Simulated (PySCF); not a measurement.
# Electron correlation in Cr³⁺ (chromium, charge +3)

[Ar] 3d3, high-spin 4F determinant. Calculation: PySCF 2.14, in ANO-RCC-VTZP; scalar relativity by spin-free X2C-1e. Frozen: [Ar]; 3 electrons correlated.

| level | correlation energy (mhartree) |
| --- | --- |
| CCSD | -20.68 |
| (T) | -0.05 |
| CCSD(T) | -20.73 |

Diagnostics: T1 = 0.0014, D1 = 0.0020, largest double amplitude 0.017.

**Question.** Is a single reference adequate?

**Answer.** Yes: T1 lies below 0.03 and no double amplitude reaches 0.07.
